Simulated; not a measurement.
WCp2(SH)2 (C₁₀H₁₂S₂W). Charge 0, multiplicity 1. Geometry PBE-D4/def2-SVP, basis def2-TZVP.

```csv
run,HOMO (eV),LUMO (eV)
A,-4.64,-1.63
B,-4.31,-1.67
C,-5.47,-0.88
D,-4.47,-1.80
E,-5.02,-1.29
```

In the def2 sets W takes a core potential; there is no spin–orbit coupling.

Q: The runs used BLYP, PBE, PBE0, r2SCAN, r2SCANh. Estimate which is which.

A: A r2SCAN (0 % exact exchange); B BLYP (0 % exact exchange); C PBE0 (25 % exact exchange); D PBE (0 % exact exchange); E r2SCANh (10 % exact exchange). Exact exchange lowers occupied and raises empty levels; among semilocal functionals meta-GGAs tend to open the gap a little, and such runs are hard to tell apart. The gap grows from 2.65 eV (BLYP) to 4.60 eV (PBE0).

Cost: 5 timed runs behind this (inputs of 25 atoms) took 15 to 42 s of wall time each (median 30 s), on 4 threads of Intel Xeon Platinum 8259CL. The hosts were shared, and the program was a development build.
